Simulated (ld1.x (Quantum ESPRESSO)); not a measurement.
**Am (Z = 95): what ld1.x (Quantum ESPRESSO) 7.5 does with a changed input**

Command:

```bash
ld1.x < Am.in > Am.out
```

Input:

```
&input
   title='Am', zed=95., rel=1, dft='PBE', iswitch=3,
   config='[Rn] 5f7 6d0 7s2 7p0',
   nld=4, rlderiv=2.90, eminld=-6.0, emaxld=5.0, deld=0.02
 /
 &inputp
   pseudotype=2, tm=.true., lloc=0,
   nlcc=.false.,
   file_pseudopw='Am.UPF', file_wfcaegen='ae.wfc', file_wfcncgen='nc.wfc', file_beta='beta', file_chi='chi'
 /
4
6P  2  1   6.00   0.00  1.55  1.55  0.0
6D  3  2   0.00   0.00  2.65  2.65  0.0
5F  4  3   7.00   0.00  1.40  1.40  0.0
6S  1  0   2.00   0.00  1.75  1.75  0.0
 &test
   configts(1)='6s2 6p6 6d0 7s2 7p0'
 /
```

This is an input that runs to its end, with one change: 5f left out of the test configuration.

Problem. How does the run end?

Solution. The program runs through. The occupied levels of the test differ from the all-electron ones by at most 0.01620 Ry (unchanged input: 0.01620 Ry). The valence charge becomes 10 in place of 17, so this is not the intended potential.

```

     n l     nl             e AE (Ry)        e PS (Ry)    De AE-PS (Ry)
     1 0     6S   1( 2.00)       -3.73551       -3.73552        0.00001
     2 1     6P   1( 6.00)       -1.68010       -1.68011        0.00001
     3 2     6D   1( 0.00)       -0.08637       -0.08637       -0.00000
     2 0     7S   1( 2.00)       -0.28493       -0.30114        0.01620  !
     3 1     7P   1( 0.00)       -0.06885       -0.06885        0.00000

     eps = 8.3E-15  iter = 27

     Etot =  -60780.850970 Ry,  -30390.425485 Ha, -826965.606050 eV
     Etotps =   -60.539367 Ry,     -30.269684 Ha,    -823.680055 eV

     Ekin =      15.587083 Ry,       7.793541 Ha,     212.073064 eV
     Encl =    -116.675209 Ry,     -58.337604 Ha,   -1587.447087 eV
     Ehrt =      44.717908 Ry,      22.358954 Ha,     608.418127 eV
     Ecxc =      -7.908116 Ry,      -3.954058 Ha,    -107.595401 eV
     Epseu=       3.738967 Ry,       1.869484 Ha,      50.871242 eV

     ---------------------- End of pseudopotential test ----------------------
```

Of two timed runs behind this, the shorter needed 1.3 s of wall time and the longer 6.5 s, on one thread (processor not recorded).
